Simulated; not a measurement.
A set of 12 reactions (ligand exchange), with CCSD(T)/CBS values in kJ/mol:

```
                                                                              reaction      ΔE
                    `[SiH3][SiH]1NCS1` + `O[SiH2]S` → `[SiH3]O[SiH2]S` + `C1N[SiH2]S1`  -104.5
                         `C=N/C=N/[SiH3]` + `OP[SiH3]` → `OP([SiH3])[SiH3]` + `C=NC=N`    19.0
                            `C[SiH2][NH][AlH2]` + `CCS` → `CCS[SiH2]C` + `[NH2][AlH2]`    -2.7
              `[Cl][GeH2][GeH3]` + `N[SiH](O)F` → `O[SiH](F)[NH][GeH3]` + `[Cl][GeH3]`    24.7
                                           `BS[SiH](C)Cl` + H₂S → `C[SiH](S)Cl` + `BS`    -5.8
                                         `OB[O][SnH3]` + `CSS` → `CS[S][SnH3]` + `OBO`   -33.0
         `[AlH2][O]C[SiH2][SiH3]` + `B[SiH2]N` → `B[SiH2]N[SiH3]` + `[AlH2][O]C[SiH3]`   -53.3
                   `[CH3][GeH2][CH2]N` + `C[SiH2]O` → `C[SiH2][O][GeH2][CH3]` + CH₃NH₂   -67.7
                               `[NH2][Al]([OH])[F]` + HBr → `[NH2][Al]([F])[Br]` + H₂O   -33.2
                            `C[SiH2][SiH2][AsH2]` + HCl → `C[SiH2]Cl` + `[SiH3][AsH2]`   -96.1
                    `C=C[N]([GeH3])[SiH2]Cl` + CH₃NH₂ → `CN[SiH2]Cl` + `C=C[NH][GeH3]`     8.2
`[NH2][Al]([NH2])[O][SiH3]` + `OC[SiH2]S` → `[SiH3]OC[SiH2]S` + `[NH2][Al]([NH2])[OH]`    25.5
```

Computed with an electronic-structure code on PBE0-D4/def2-TZVP structures; ΔE is electronic, products minus reactants. CCSD(T)/CBS adds triple-zeta CCSD(T) − MP2 to the extrapolated MP2 energy (def2 sets, frozen cores). This one scheme is used for every species. Functionals use def2-TZVPP. B3LYP here is the variant with VWN-RPA as its local correlation; programs differ in this. def2 core potentials past Kr. For As, Br, Ge, Sn outer-core shells are correlated without core-valence functions, which leaves a few kJ/mol of doubt a bond. Scalar relativity is left out up to krypton. Each species was taken in one conformer, which may not be the lowest.

(1) Give the mean, mean absolute and largest difference (level minus CCSD(T)/CBS, kJ/mol) for: r2SCAN-D4, B3LYP-D4, ωB97X-V, ωB97M-V, B2PLYP, PBE, PBE0, B3LYP, HF/def2-TZVPP, MP2/def2-TZVPP, CCSD/def2-TZVPP, MP2/def2-QZVPP, MP2/CBS(def2), CCSD/CBS(def2). (Best estimate.)

The largest T1 diagnostic in the set is 0.015, for `BS` (customary mark 0.02).

CCSD(T)/CBS is a level of theory with its own doubt, and the functionals carry their triple-zeta basis error, so these figures describe this set and don't rank the functionals.

## Answers

(1) The program gave:
```csv
level,mean,mean absolute,largest
r2SCAN-D4,0.6,3.8,8.9
B3LYP-D4,0.1,2.7,-6.7
ωB97X-V,-0.1,3.0,-7.7
ωB97M-V,-0.9,2.5,-6.7
B2PLYP,-0.7,4.6,-10.2
PBE,3.7,10.5,29.7
PBE0,1.8,7.5,18.9
B3LYP,0.3,6.0,-17.7
HF/def2-TZVPP,-6.3,15.4,-28.9
MP2/def2-TZVPP,-1.5,3.4,-7.7
CCSD/def2-TZVPP,0.3,3.7,6.1
MP2/def2-QZVPP,-2.0,3.5,-8.0
MP2/CBS(def2),-2.3,3.8,-7.8
CCSD/CBS(def2),-0.5,2.1,-4.5
```

Wall-clock times of runs on species here (2 to 15 atoms): PBE0-D4/def2-TZVPP single point (47 runs), 0.2 to 9 s each on 2 to 4 threads, plus one NVIDIA H100 GPU for 3 of the runs; B97M-V/def2-TZVPP single point (35 runs), 0.55 to 19 s each on 2 to 4 threads; MP2/def2-QZVPP single point (37 runs), 4.4 to 54 s each on 2 to 4 threads, plus one NVIDIA H100 GPU for 4 of the runs; PBE0-D4/def2-TZVP vibrational analysis (35 runs), 0.8 s to 4.9 min each on 2 to 4 threads, plus one NVIDIA H100 GPU for one of the runs. They ran on various AMD EPYC, Arm Neoverse and Intel Xeon processors (where recorded). Some hosts and some GPUs were shared, so the times are rough. The program was a development build.
